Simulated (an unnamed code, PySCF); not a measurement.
In2(mu-Cl)2(F)4 (Cl2F4In2), SMILES [Cl][In]([F])[F].[In]([F])([F])[Cl] (of the two monomers; the molecule is their bridged dimer), neutral, multiplicity 1.

Coordinates come from a B3LYP-D3(BJ)/def2-SVP optimisation. The isomer is the one that the SMILES or the coordinates give; other isomers of the formula were not compared. The def2 effective core potentials stand for the cores of In; spin–orbit coupling is left out.

Vertical ionisation energy (IE) and electron affinity (EA) in eV. Rows of orbital energies are one-electron estimates. Where ΔSCF, EOM or ADC give a negative EA the extra electron is unbound and the value depends on the basis.

```tsv
level	IE	EA
−ε(HOMO), −ε(LUMO), CAM-B3LYP/def2-TZVP (PySCF)	12.25	2.76
ΔSCF, CAM-B3LYP/def2-SVPD (unnamed code), final states of multiplicity 2 and 2	13.28	2.25
```

**Question.** What vertical singlet–triplet gap does ΔSCF give with CAM-B3LYP/def2-SVPD (unnamed code)? (The exact figures need the calculation; the answer reports its results.)

**Answer.** 6.04 eV (triplet above singlet where positive).
